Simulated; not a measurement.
Two isomers of C2H3FGeO: A = `F/C=[C]1\[O][GeH2]1`, B = `F[C]1=C[O][GeH2]1`.

Isolated molecules relaxed with PBE0-D4/def2-TZVP; ΔE leaves out vibrations. CCSD(T)/CBS is the MP2 limit (def2-TZVPP, def2-QZVPP) plus CCSD(T) − MP2 in def2-TZVPP, frozen cores. DFT in def2-TZVPP. For Ge outer-core shells are correlated without core-valence functions, which leaves a few kJ/mol of doubt a bond. Scalar relativity is left out up to krypton.

Q: Which is lower in electronic energy at CCSD(T)/CBS, and by how much? (Estimate.)

A: The calculation gave: B, by 16.0 kcal/mol.

Q: Give E(B) − E(A) in kcal/mol with MP2/def2-TZVPP, CCSD(T)/def2-TZVPP, PBE-D4, CCSD/def2-TZVPP, PBE0-D4, ωB97M-V, HF/def2-TZVPP. (An estimate is asked.)

A: Computed: MP2/def2-TZVPP -16.3, CCSD(T)/def2-TZVPP -16.7, PBE-D4 -13.0, CCSD/def2-TZVPP -17.6, PBE0-D4 -16.0, ωB97M-V -16.9, HF/def2-TZVPP -21.3. None reverses the order clearly.

Largest T1 diagnostic: 0.016.

In def2-TZVPP, CCSD(T) changes the Hartree–Fock value by +4.6 kcal/mol (the triples alone add +0.9 kcal/mol) and MP2 changes it by +5.0 kcal/mol. From PBE to PBE0 (25 % exact exchange), in def2-TZVPP and without D4, E(B) − E(A) moves by −3.0 kcal/mol.

Wall-clock times of runs on species here (8 atoms): PBE-D4/def2-TZVPP single point (2 runs), 2.2 to 2.3 s each; CCSD(T)/def2-TZVPP single point (2 runs), 2 to 2.2 min each. They ran on 4 threads of Arm Neoverse V1 or Arm Neoverse V2. The hosts were shared with other jobs. The program was a development build.
